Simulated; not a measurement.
Spin states of [Al(Me)(OSiH3)]+ ([CH3][Al+][O][SiH3]). Each multiplicity (1, 3) was relaxed separately from this start (or a copy with other small noise):

```xyz
10

Al    -0.2995     0.1692     0.6340
C     -1.5421     1.1739     1.8379
H     -2.3239     0.4779     2.1516
H     -1.8957     1.9977     1.2015
H     -0.9843     1.5961     2.6796
O      0.5631    -0.6017    -0.4077
Si     1.5178    -1.1514    -1.8605
H      0.4908    -1.1833    -2.8759
H      2.0023    -2.4353    -1.3913
H      2.4716    -0.0431    -1.9692
```

Charge 1. Energies are electronic, without zero-point terms. Only these multiplicities were tried. The multiplicity alone is fixed; the spatial state is the one that the search reached.

Give the order of the spin states from PBE0/def2-TZVP (unrestricted).

Singlet < triplet. The singlet lies lowest; the triplet follows 72.7 kcal/mol above it.

```json
[
 {"state": "singlet", "ΔE (kcal/mol)": "0.0", "<S²>": "0.00", "point group": "C3", "bonding": "same bonds, linear", "Hessian": "very flat minimum (lowest mode 7i cm⁻¹; its symmetry is not resolved)"},
 {"state": "triplet", "ΔE (kcal/mol)": "72.7", "<S²>": "2.01", "point group": "Cs", "bonding": "same bonds, bent, 96°", "Hessian": "minimum"}
]
```

- singlet: distances Al1–C2 1.904 Å, Al1–O6 1.615 Å; angles at Al1 180°.
- triplet: distances Al1–C2 2.301 Å, Al1–O6 1.642 Å; angles at Al1 96°.
